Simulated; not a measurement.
The structure below was handed to an optimiser as a first guess. HfBr4 (intended: SMILES [Br][Hf]([Br])([Br])[Br]), every atom displaced at random, sigma 0.10 A.

```xyz
5

Hf     0.1207     0.1578    -0.1757
Br     1.8053    -0.6134    -1.5277
Br     0.7189     0.2887     2.3356
Br    -1.1080     1.9931    -0.6634
Br    -1.5368    -1.8262     0.0313
```
Charge 0, spin multiplicity 1.

Method: PBE0/def2-TZVP with def2 ECPs, restricted as run.

After 5 energy evaluations the energy has fallen by 24.3 kcal/mol and the intended bonds are there. The end point (Td): minimum.

Final geometry:
```xyz
5

Hf     0.0001    -0.0001     0.0000
Br     1.8798    -0.5279    -1.5140
Br     0.8558     0.3189     2.2957
Br    -1.1121     2.0713    -0.7593
Br    -1.6235    -1.8622    -0.0222
```

Spin–orbit coupling is left out, which matters for heavy atoms. Bonds are judged by distance (1.2 times the sum of covalent radii, 1.32 for bridging hydrogen, 1.5 where pieces are held stiffly; atoms across a flat four-ring of two O, N, S or halogen bridges, and doubly bridged s-block atoms, are not joined).
